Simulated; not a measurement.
The seaborgium ion Sg2+, 104 electrons, occupied as [Rn] 5f14 6d3 7s1 (the NIST ground configuration).

All-electron calculation, scalar-relativistic Kohn-Sham, LDA (Slater exchange, Perdew-Wang correlation), spin-polarised, spherical densities, point nucleus; open shells are filled with parallel spins first (spin-orbit coupling, left out, can overturn this in heavy ions). Program: a radial shooting solver on a logarithmic mesh with Libxc functionals.

Energy parts (eV):
part                       energy
total                 -1102438.78
kinetic                1411145.95
electron-nucleus      -2894890.30
Hartree                 397514.15
exchange-correlation    -16208.58

Orbitals (lengths in bohr, moments of r in powers of bohr):
1s up: occ. 1; eigenvalue (eV) -166431.0; <r^4> 8.676e-08; <1/r> 165.6
1s down: occ. 1; eigenvalue (eV) -166430.9; <r^4> 8.676e-08; <1/r> 165.6
2s up: occ. 1; eigenvalue (eV) -33006.34; <r^4> 0.00001098; <1/r> 39.00
2s down: occ. 1; eigenvalue (eV) -33006.26; <r^4> 0.00001098; <1/r> 39.00
2p up: occ. 3; eigenvalue (eV) -25611.13; <r^4> 0.00001217; <1/r> 29.08
2p down: occ. 3; eigenvalue (eV) -25611.06; <r^4> 0.00001217; <1/r> 29.08
3s up: occ. 1; eigenvalue (eV) -8710.607; <r^4> 0.0003890; <1/r> 14.04
3s down: occ. 1; eigenvalue (eV) -8710.572; <r^4> 0.0003890; <1/r> 14.04
3p up: occ. 3; eigenvalue (eV) -6723.438; <r^4> 0.0005387; <1/r> 11.34
3p down: occ. 3; eigenvalue (eV) -6723.403; <r^4> 0.0005387; <1/r> 11.34
3d up: occ. 5; eigenvalue (eV) -5396.997; <r^4> 0.0004274; <1/r> 10.31
3d down: occ. 5; eigenvalue (eV) -5396.944; <r^4> 0.0004274; <1/r> 10.31
4s up: occ. 1; eigenvalue (eV) -2415.439; <r^4> 0.007385; <1/r> 6.145
4s down: occ. 1; eigenvalue (eV) -2415.372; <r^4> 0.007385; <1/r> 6.145
4p up: occ. 3; eigenvalue (eV) -1772.112; <r^4> 0.01142; <1/r> 5.111
4p down: occ. 3; eigenvalue (eV) -1772.045; <r^4> 0.01142; <1/r> 5.111
4d up: occ. 5; eigenvalue (eV) -1267.002; <r^4> 0.01391; <1/r> 4.594
4d down: occ. 5; eigenvalue (eV) -1266.926; <r^4> 0.01391; <1/r> 4.594
4f up: occ. 7; eigenvalue (eV) -776.1377; <r^4> 0.01325; <1/r> 4.249
4f down: occ. 7; eigenvalue (eV) -776.0675; <r^4> 0.01325; <1/r> 4.249
5s up: occ. 1; eigenvalue (eV) -600.5074; <r^4> 0.1125; <1/r> 2.884
5s down: occ. 1; eigenvalue (eV) -600.3686; <r^4> 0.1125; <1/r> 2.884
5p up: occ. 3; eigenvalue (eV) -389.9055; <r^4> 0.2008; <1/r> 2.392
5p down: occ. 3; eigenvalue (eV) -389.7713; <r^4> 0.2007; <1/r> 2.392
5d up: occ. 5; eigenvalue (eV) -211.2680; <r^4> 0.3671; <1/r> 2.024
5d down: occ. 5; eigenvalue (eV) -211.1094; <r^4> 0.3659; <1/r> 2.025
6s up: occ. 1; eigenvalue (eV) -110.0499; <r^4> 2.395; <1/r> 1.249
6s down: occ. 1; eigenvalue (eV) -109.3033; <r^4> 2.345; <1/r> 1.255
6p up: occ. 3; eigenvalue (eV) -59.1375; <r^4> 6.523; <1/r> 0.9507
6p down: occ. 3; eigenvalue (eV) -57.7111; <r^4> 6.267; <1/r> 0.9608
5f up: occ. 7; eigenvalue (eV) -48.0764; <r^4> 1.465; <1/r> 1.519
5f down: occ. 7; eigenvalue (eV) -47.6588; <r^4> 1.398; <1/r> 1.526
7s up: occ. 1; eigenvalue (eV) -23.0387; <r^4> 83.55; <1/r> 0.4811
6d up: occ. 3; eigenvalue (eV) -21.3127; <r^4> 38.19; <1/r> 0.6164
7s down: occ. 0; eigenvalue (eV) -20.6916; <r^4> 93.67; <1/r> 0.4714
6d down: occ. 0; eigenvalue (eV) -19.0460; <r^4> 40.20; <1/r> 0.6211

The highest occupied level is 6d up at -21.313 eV. The density falls to 0.001 e/bohr^3 at r = 4.05 bohr. Spin moment in Bohr magnetons: 4. Summed over all electrons, <r^2> = 60.50 bohr^2, which gives a Langevin (diamagnetic) susceptibility term of -47.9 x 10^-6 cm^3/mol. For comparison, the ionisation energy in NIST's Atomic Spectra Database is 25.8 eV (semi-empirical). In exact Kohn-Sham theory the highest level is minus the ionisation energy, but local and semilocal functionals leave it too shallow, through self-interaction and a potential that decays too fast; potentials with the right tail come closer.

Run time: the calculation behind this needed 0.52 s of wall time on one thread (processor not recorded).
